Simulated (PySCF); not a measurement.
NICS in rings of unrelated molecules.

Probes without a nucleus sit at each ring's centroid and 1 Å off its mean plane on both sides; NICS is minus the shielding there, NICSzz its component along the normal. Level: GIAO PBE0/pcSseg-1 (PySCF, non-relativistic, gas phase) on the GFN2-xTB geometries, one conformer each. Atom numbers follow the mapped SMILES.

Question: Order these rings by mean NICS(1)zz, lowest (most negative) first (ppm).
A. ring C3–C4–Si5–C6 in `[O:1]=[CH:2][C:3]1=[CH:4][SiH2:5][C@H:6]1[CH2:7][CH2:8][Cl:9]`
B. ring C2–Si3–N4–C6–C7 in `[CH2:1]=[C:2]1[SiH2:3][N:4]([CH3:5])[CH2:6][C@H:7]1[C:8]([NH2:9])=[O:10]`
C. ring C4–C5–Si6–N9 in `[N:1]#[C:2][CH2:3][C@@H:4]1[CH2:5][Si@@H:6]([CH2:7][F:8])[NH:9]1`
D. ring C2–N3–N4–C5–P6 in `[Cl:1][c:2]1[n:3][nH:4][cH:5][p:6]1`
E. ring C3–C4–Si5–C6 in `[N:1]#[C:2][C:3]1=[CH:4][SiH2:5][C@:6]1([F:7])[CH2:8][NH2:9]`
F. ring C5–C6–C9 in `[CH2:1]=[CH:2][CH2:3][O:4][C:5]1=[C:6]([SiH2:7][Cl:8])[CH2:9]1`
G. ring C3–C4–C5–N6–N7 in `[CH3:1][O:2][c:3]1[cH:4][cH:5][n:6][n:7]1[SiH:8]([CH3:9])[CH3:10]`

Answer: D (-28.7), G (-26.6), F (-12.6), B (-4.8), E (-1.5), C (2.1), A (3.5).

| SMILES | ring | NICS(0) | NICS(1) | NICS(1)zz | HOMA | rms pucker (Å) | ring atoms with four or more neighbours |
| --- | --- | --- | --- | --- | --- | --- | --- |
| Clc1n[nH]cp1 | 5-membered ring with 2 N and P; formal bonds all aromatic | -13.3 | -12.1 | -28.7 | 0.83 | 0.00 | 0 |
| COc1ccnn1[SiH](C)C | 5-membered ring with 2 N; formal bonds all aromatic | -12.4 | -10.8 | -26.6 | 0.91 | 0.00 | 0 |
| C=CCOC1=C([SiH2]Cl)C1 | 3-membered carbocycle; formal bonds 1 double, 2 single | -31.3 | -6.6 | -12.6 | – | 0.00 | 1 |
| C=C1[SiH2]N(C)C[C@H]1C(N)=O | 5-membered ring with N and Si; formal bonds all single | -3.5 | -2.6 | -4.8 | – | 0.13 | 3 |
| N#CC1=C[SiH2][C@]1(F)CN | 4-membered ring with Si; formal bonds 1 double, 3 single | -1.3 | -3.9 | -1.5 | – | 0.03 | 2 |
| N#CC[C@@H]1C[Si@@H](CF)N1 | 4-membered ring with N and Si; formal bonds all single | -4.2 | -1.1 | 2.1 | – | 0.07 | 3 |
| O=CC1=C[SiH2][C@H]1CCCl | 4-membered ring with Si; formal bonds 1 double, 3 single | 0.8 | -2.4 | 3.5 | – | 0.01 | 2 |

NICS(0) gives another order. The isotropic NICS(1) gives another order. HOMA uses Krygowski's 1993 parameters; it is left out where a ring has a four-coordinate atom, a triple bond, no multiple bond or a kind of bond without parameters. NICS(1) and NICS(1)zz are means over the two faces.

Cost: 7 timed runs behind this (PBE0/pcSseg-1 NMR shielding; inputs of 8 to 22 atoms) took 14 s to 2.5 min of wall time each (median 87 s), on one thread of various Arm Neoverse and Intel Xeon processors (where recorded). Some hosts were shared with other jobs.
